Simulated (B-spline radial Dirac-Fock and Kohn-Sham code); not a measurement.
## What relativity does to the binding energies of Pu⁶⁹⁺

System: plutonium as Pu⁶⁹⁺ in the configuration 1s2 2s2 2p6 3s2 3p6 3d7.

Both columns are ΔSCF binding energies of the configuration average from a radial B-spline solver: non-relativistic Hartree-Fock with a point nucleus, and Dirac-Fock with a finite nucleus and the Coulomb interaction alone, averaged over the two j levels with weights 2j+1.

```
shell  Hartree-Fock (eV)  Dirac-Fock (eV)  shift (eV)  shift (%)
   1s           110591.2         127682.1   +17090.84     +15.45
   2s            23323.3          28183.2    +4859.87     +20.84
   2p            22741.9          24506.3    +1764.39      +7.76
   3s             9088.3          10497.2    +1408.94     +15.50
   3p             8821.3           9428.3     +606.95      +6.88
   3d             8382.3           8454.5      +72.21      +0.86
```

Relativity binds 1s, 2s, 2p, 3s, 3p, 3d more strongly, among those listed most of all 2s in relative terms.

Values without a named source are computed, but for edge energies of neutral atoms, which are taken from tables.
